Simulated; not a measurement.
Values are calculated unless marked as measured or tabulated.
Question: These are the eigenvalues of the occupied orbitals of an atom or ion with whole-number occupations (eV). Code: a radial shooting solver on a logarithmic mesh with Libxc functionals. Model: Dirac Kohn-Sham, PBE, spin-unpolarised, spherical densities, finite nucleus; Fermi nuclear charge, rms radius of each element as measured or else 0.836 A^(1/3) + 0.57 fm.

orbital  eigenvalue
1s1/2     -95727.43
2s1/2     -17384.86
2p1/2     -16729.62
2p3/2     -14129.86
3s1/2     -4283.007
3p1/2     -3984.114
3p3/2     -3398.059
3d3/2     -2908.170
3d5/2     -2784.914
4s1/2     -1050.871
4p1/2     -919.3166
4p3/2     -772.9463
4d3/2     -558.9055
4d5/2     -531.6014
4f5/2     -252.7092
4f7/2     -246.2098
5s1/2     -240.5579
5p1/2     -193.4595
5p3/2     -163.5416
5d3/2      -96.0477
5d5/2      -92.0134
6s1/2      -68.8351

Which element is it, and in what charge state? The configuration may be excited. Open shells, if any, are shared by 2j + 1.

Answer: Z = 85, astatine, charge +5: At5+ in [Hg]. The list shows which subshells hold electrons but not how many an open one holds; the 1s level, -3517.9 hartree, gives Z - s = 83.9 by -(Z - s)^2/2, which with screening and relativity narrows Z to a few neighbours, and the depths of the outer levels then fix element, charge and occupations together.

Run time: the run behind this took 0.15 s on one thread (processor not recorded).
